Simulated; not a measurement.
trans-PdBr2(PMe3)2 (C6H18Br2P2Pd). Charge 0, multiplicity 1. Geometry PBE-D4/def2-SVP; atoms count from 1.

```xyz
29

Pd   -0.002    0.003    0.005
Br    0.505    2.274   -0.824
P     2.013   -0.157    1.156
C     3.061   -1.544    0.560
C     3.145    1.290    1.126
C     1.783   -0.492    2.948
H     3.984   -1.638    1.168
H     3.332   -1.361   -0.499
H     2.464   -2.475    0.617
H     3.408    1.528    0.078
H     2.621    2.172    1.543
H     4.061    1.074    1.714
H     1.241    0.358    3.407
H     1.163   -1.404    3.051
H     2.760   -0.628    3.456
Br   -0.485   -2.285    0.804
P    -2.016    0.160   -1.150
C    -3.190   -1.249   -1.043
C    -3.027    1.604   -0.631
C    -1.776    0.393   -2.956
H    -4.102   -1.037   -1.638
H    -3.457   -1.423    0.017
H    -2.695   -2.167   -1.414
H    -3.302    1.487    0.436
H    -2.407    2.515   -0.738
H    -3.948    1.687   -1.245
H    -1.130    1.280   -3.105
H    -1.258   -0.496   -3.368
H    -2.748    0.530   -3.475
```

In the def2 sets Pd takes a core potential; there is no spin–orbit coupling.

Q: Estimate the Mulliken populations from the PBE0/def2-TZVP orbitals of the program.

A: 
| atom | charge (e) | d electrons |
| --- | --- | --- |
| Pd1 | 0.12 | 8.88 |
| Br2 | -0.48 | – |
| P3 | 0.29 | – |
| C4 | -0.42 | – |
| C5 | -0.43 | – |
| C6 | -0.42 | – |
| H7 | 0.13 | – |
| H8 | 0.15 | – |
| H9 | 0.18 | – |
| H10 | 0.16 | – |
| H11 | 0.16 | – |
| H12 | 0.14 | – |
| H13 | 0.15 | – |
| H14 | 0.18 | – |
| H15 | 0.13 | – |
| Br16 | -0.48 | – |
| P17 | 0.29 | – |
| C18 | -0.43 | – |
| C19 | -0.42 | – |
| C20 | -0.42 | – |
| H21 | 0.14 | – |
| H22 | 0.16 | – |
| H23 | 0.16 | – |
| H24 | 0.15 | – |
| H25 | 0.18 | – |
| H26 | 0.13 | – |
| H27 | 0.18 | – |
| H28 | 0.15 | – |
| H29 | 0.13 | – |
Mulliken values depend strongly on the basis.

Q: And the Mayer bond orders between heavy atoms (over 0.3)?

A: Pd1–Br2 0.73 (2.47 Å); Pd1–P3 0.68 (2.33 Å); Pd1–Br16 0.73 (2.47 Å); Pd1–P17 0.67 (2.33 Å); P3–C4 1.01 (1.84 Å); P3–C5 1.00 (1.84 Å); P3–C6 1.01 (1.84 Å); P17–C18 1.00 (1.84 Å); P17–C19 1.01 (1.84 Å); P17–C20 1.01 (1.84 Å).
